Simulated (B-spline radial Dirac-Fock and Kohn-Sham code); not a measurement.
# No³⁺: non-radiative channels of the 2s vacancy

System: nobelium as No³⁺, configuration [Rn] 5f13.

The run's input, task.json:

```json
{"items": [{
  "Z": 102,
  "q": 3,
  "cfg": [[1, 0, 2], [2, 0, 2], [2, 1, 6], [3, 0, 2], [3, 1, 6], [3, 2, 10], [4, 0, 2], [4, 1, 6], [4, 2, 10], [4, 3, 14], [5, 0, 2], [5, 1, 6], [5, 2, 10], [5, 3, 13], [6, 0, 2], [6, 1, 6]],
  "A": 259,
  "rrms": 5.8989,
  "do": ["binding", "quiet", "decay"],
  "holes": ["K", "L1", "L2", "L3", "M1", "M2", "M3", "M4", "M5", "N1", "N2", "N3", "N4", "N5", "N6", "N7"]
}]}
```

Run with: `python xray_run.py task.json out`

Method: independent-particle radiative and Coulomb Auger rates from relativistic LDA hole-state orbitals, with Dirac-Fock energies. Computed with a radial B-spline solver. Kinetic energies are configuration averages from the vacuum level; the two-hole energies are estimated from single-hole states.

```csv
transition,kinetic energy (eV),width (meV),share (%)
L1-L2N6,–,193,1.4
L1-L2N7,–,259,1.9
L1-L3M3,1495.7,402,3.0
L1-L3M4,2151.6,3320,24.3
L1-L3M5,2452.4,3850,28.2
L1-L3N1,5174.3,252,1.8
L1-L3N4,6133.4,578,4.2
L1-L3N5,6211.6,659,4.8
L1-L3N6,–,317,2.3
L1-L3N7,–,369,2.7
L1-L3O5,7167.4,138,1.0
L1-M1M2,14171.7,206,1.5
L1-M1M3,15709.2,262,1.9
L1-M1M4,16369.5,184,1.3
L1-M1M5,16658.2,205,1.5
L1-M4M5,19301.0,265,1.9
```

A dash stands for an energy that rests on an unreliable hole state.

Coster-Kronig rates are the weakest part of this model and often come out 1.5 to 2.5 times too large. The listed channels hold 84 % of the non-radiative rate. Summed by principal shells, of 13.6 eV in all: LLM 55.5 %, LLN 20.8 %, LMM 10.6 %, LLO 5.6 %, LMN 4.9 %, LMO 1.1 %.
